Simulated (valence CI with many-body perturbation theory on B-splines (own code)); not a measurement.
## Mc99+: magnetic and hyperfine properties of the levels

Calculated by configuration interaction combined with many-body perturbation theory (CI+MBPT): six valence electrons over a frozen Dirac-Fock core [Ne], a basis of 9 s, 9 p, 8 d, 6 f, 3 g, 1 h functions for each j, with the one-electron correlation potential Σ1, the two-electron term Σ2, the three-electron term Σ3, Breit, model QED; selected CI, second order for the rest, scaled by the run's own slope (own B-spline code, finite nucleus).

No measured spectrum was set against this ion. As an estimate, large intervals hold to a few tenths of a per cent, small ones and those within an open d or f shell to about a per cent. Among the levels kept, up to 1800 cm⁻¹ of a level comes from second order outside the variational space, and about a tenth of that is noise between levels of different J, which matters for small intervals. The start configuration was taken from a lighter ion of the sequence.

A/g_I is the dipole constant over the nuclear g factor μ/I (μ in nuclear magnetons, uniformly magnetised nucleus), B/Q the quadrupole constant per barn. Both hold the static response of the core; the bare values leave it out. Large factors of s and p1/2 electrons are usually good to 5 to 10 %; those of open d and f shells near neutrality can be off by tens of per cent, and small factors of p3/2, d and f electrons come from cancelling terms and can be off by a factor of two or in sign, in half-filled shells by more. B is blank for J = 1/2, where it vanishes, and for nearly pure S terms. Energies count from the lowest level. Levels with J = 0 are left out.

Levels are named by their leading jj configuration (3d3/2^4 stands for four electrons in 3d with j = 3/2), which in mixed levels can hold well under half, so a name can repeat and another be missing. Letters in brackets count levels of one name in rising energy.

| Level | E (eV) | g | A/g_I (MHz) | A/g_I bare | B/Q (MHz/b) | B/Q bare |
| --- | --- | --- | --- | --- | --- | --- |
| (3s^2 3p1/2^2 3p3/2^2) J=2 | 0.0 | 1.300 | 1020000 | 1000000 | 54100 | 53500 |
| (3s^2 3p1/2^2 3p3/2 3d3/2) J=2 | 421.1 | 1.026 | 781000 | 792000 | -10200 | -9820 |
| (3s^2 3p1/2^2 3p3/2 3d3/2) J=3 | 436.1 | 1.037 | 780000 | 791000 | 2820000 | 2810000 |
| (3s^2 3p1/2^2 3p3/2 3d3/2) J=1 | 437.7 | 1.042 | 774000 | 785000 | -1130000 | -1130000 |
| (3s^2 3p1/2^2 3d3/2^2) J=2 | 860.9 | 0.755 | 548000 | 582000 | 1930 | 2200 |
| (3s^2 3p1/2^2 3p3/2 3d5/2) J=4 | 1032.8 | 1.218 | 504000 | 505000 | 2770000 | 2750000 |
| (3s^2 3p1/2^2 3p3/2 3d5/2) J=2 | 1050.6 | 1.185 | 268000 | 276000 | -1590000 | -1580000 |
| (3s^2 3p1/2^2 3p3/2 3d5/2) J=3 | 1079.5 | 1.200 | 438000 | 442000 | -320000 | -315000 |
| (3s^2 3p1/2^2 3p3/2 3d5/2) J=1 | 1101.4 | 1.059 | -413000 | -385000 | 348000 | 346000 |
| (3s^2 3p1/2^2 3d3/2 3d5/2) J=3 | 1484.0 | 1.049 | 299000 | 317000 | 95500 | 93000 |
| (3s^2 3p1/2^2 3d3/2 3d5/2) J=2 | 1502.8 | 1.137 | 228000 | 240000 | -221000 | -228000 |
| (3s^2 3p1/2^2 3d3/2 3d5/2) J=4 | 1507.6 | 1.020 | 329000 | 349000 | 811000 | 819000 |
| (3s^2 3p1/2^2 3d3/2 3d5/2) J=1 | 1515.0 | 1.473 | -63100 | -71100 | 150000 | 151000 |
| (3s^2 3p1/2^2 3d5/2^2) J=4 | 2120.9 | 1.163 | 200000 | 210000 | 317000 | 317000 |
| (3s^2 3p1/2^2 3d5/2^2) J=2 | 2139.7 | 1.171 | 199000 | 209000 | -218000 | -218000 |
| (3s^2 3p1/2 3p3/2^3) J=1 | 3454.1 | 1.471 | -8140000 | -8030000 | -1210000 | -1200000 |
| (3s^2 3p1/2 3p3/2^3) J=2 | 3466.9 | 1.124 | 1.02e+07 | 1.01e+07 | -2480000 | -2460000 |
| (3s 3p1/2^2 3p3/2^3) J=2 | 3813.1 | 1.414 | 1.89e+07 | 1.86e+07 | -2190000 | -2170000 |
| (3s^2 3p1/2 3p3/2^2 3d3/2) J=1 [a] | 3837.0 | 1.156 | -1.16e+07 | -1.14e+07 | -796000 | -791000 |
| (3s^2 3p1/2 3p3/2^2 3d3/2) J=2 [a] | 3853.4 | 1.020 | 4460000 | 4410000 | -1180000 | -1170000 |
| (3s^2 3p1/2 3p3/2^2 3d3/2) J=3 [a] | 3864.6 | 1.024 | 4520000 | 4470000 | 159000 | 162000 |
| (3s^2 3p1/2 3p3/2^2 3d3/2) J=1 [b] | 3865.1 | 1.050 | 5160000 | 5100000 | -549000 | -546000 |
| (3s^2 3p1/2 3p3/2^2 3d3/2) J=4 | 3872.6 | 1.012 | 5440000 | 5380000 | 455000 | 464000 |
| (3s^2 3p1/2 3p3/2^2 3d3/2) J=2 [b] | 3902.5 | 0.757 | 9280000 | 9180000 | 1510000 | 1510000 |
| (3s^2 3p1/2 3p3/2^2 3d3/2) J=3 [b] | 3932.4 | 1.131 | -1320000 | -1280000 | 213000 | 216000 |
| (3s^2 3p1/2 3p3/2^2 3d3/2) J=2 [c] | 3951.2 | 1.230 | 3230000 | 3190000 | -367000 | -369000 |
| (3s^2 3p1/2 3p3/2^2 3d3/2) J=1 [c] | 3964.6 | 1.258 | -1720000 | -1690000 | 1400000 | 1390000 |
| (3s^2 3p1/2 3p3/2^2 3d3/2) J=1 [d] | 3988.7 | 1.019 | -8440000 | -8280000 | -1110000 | -1090000 |
| (3s 3p1/2^2 3p3/2^2 3d3/2) J=2 [a] | 4207.1 | 1.354 | 1.51e+07 | 1.48e+07 | -747000 | -749000 |
| (3s 3p1/2^2 3p3/2^2 3d3/2) J=1 [a] | 4213.1 | 1.679 | 1.35e+07 | 1.32e+07 | -513000 | -507000 |
| (3s 3p1/2^2 3p3/2^2 3d3/2) J=3 [a] | 4224.1 | 1.246 | 1.18e+07 | 1.16e+07 | 3690 | -527 |
| (3s 3p1/2^2 3p3/2^2 3d3/2) J=4 | 4229.5 | 1.173 | 1.06e+07 | 1.05e+07 | 659000 | 665000 |
| (3s 3p1/2^2 3p3/2^2 3d3/2) J=1 [b] | 4255.6 | 1.049 | 5390000 | 5320000 | 33900 | 31100 |
| (3s^2 3p1/2 3p3/2 3d3/2^2) J=2 [a] | 4262.7 | 0.852 | 2300000 | 2300000 | -1540000 | -1520000 |
| (3s 3p1/2^2 3p3/2^2 3d3/2) J=3 [b] | 4275.4 | 0.939 | -1810000 | -1760000 | 124000 | 131000 |

Run time: the calculation behind this took 5.7 min of wall time on one thread of Intel Xeon at 2.3 GHz. The host was shared with other jobs, which can slow a run.
